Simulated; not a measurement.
The gradient vanishes at this geometry of Ga2H2O.

```xyz
5

Ga     0.7659     0.9890    -0.0488
Ga     1.3089    -1.6488    -0.1969
O     -0.3963    -0.6437     0.0208
H     -0.3387     2.1340     0.1090
H     -1.3398    -0.8305     0.1160
```
Charge 0, spin multiplicity 1.

Question: A frequency calculation with frozen-core MP2/def2-TZVP, restricted as run follows. What does it show?

Answer: Minimum. Vibrational wavenumbers (cm⁻¹): 145, 229, 282, 437, 447, 542 (the lowest ones). Another start of this set ends 26.1 kcal/mol lower at this level ([Ga][O][GaH2]; C2v).
